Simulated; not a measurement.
Task: The moscovium ion Mc3+ is in [Rn] 5f14 6d10 7s2. Calculated with a radial shooting solver on a logarithmic mesh with Libxc functionals: scalar-relativistic Kohn-Sham, PBEsol, spin-polarised, spherical densities, finite nucleus; Fermi nuclear charge, rms radius of each element as measured or else 0.836 A^(1/3) + 0.57 fm. Open shells are filled with parallel spins first. One electron is removed from 5f, 6p, 6d, 7s in turn, with full relaxation. Which removal costs least, and what does each cost?

Result: 7s 48.481 eV; 6d 54.328 eV; 6p 119.99 eV; 5f 149.45 eV. The 7s electron leaves first.

Cost: 5 timed runs behind this needed 0.31 to 0.36 s of wall time each (median 0.35 s), on one thread (processor not recorded).
